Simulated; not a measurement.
The nuclear charge of neutral moscovium is varied continuously with 115 electrons held in [Rn] 5f14 6d10 7s2 7p3 (a fixed model configuration). All-electron calculation, scalar-relativistic Kohn-Sham, PBE, spin-polarised, spherical densities, finite nucleus; open shells are filled with parallel spins first (spin-orbit coupling, left out, can overturn this in heavy ions); Fermi nuclear charge, rms radius 6.1 fm (estimated from 0.836 A^(1/3) + 0.57 fm). Program: a radial shooting solver on a logarithmic mesh with Libxc functionals. By the Hellmann-Feynman theorem dE/dZ = E(electron-nucleus)/Z, the electronic potential at the nucleus (averaged over a nucleus of fixed radius). The scalar-relativistic energy here is not variational (the density holds large components alone), so the two differ by a part that grows with Z.

Z       E (hartree)  E(electron-nucleus)/Z (hartree)  HOMO  e(HOMO) (eV)  <r> HOMO (bohr)
114.75  -50125.4745                         -1176.08    7p        -3.084            3.398
115     -50426.5800                         -1181.68    7p        -4.790            3.237
115.25  -50729.1510                         -1187.31    7p        -6.627            3.105
115.5   -51033.1963                         -1192.97    7p        -8.579            2.993
115.75  -51338.7247                         -1198.67    7p       -10.634            2.895
116     -51645.7455                         -1204.41    7p       -12.784            2.810

The central difference of E at Z = 115 is -1207.353 hartree, to compare with the third column; the second derivative is -23.4 hartree.

Time and hardware: 6 timed runs behind this took 0.29 to 0.31 s of wall time each (median 0.3 s), on one thread (processor not recorded).
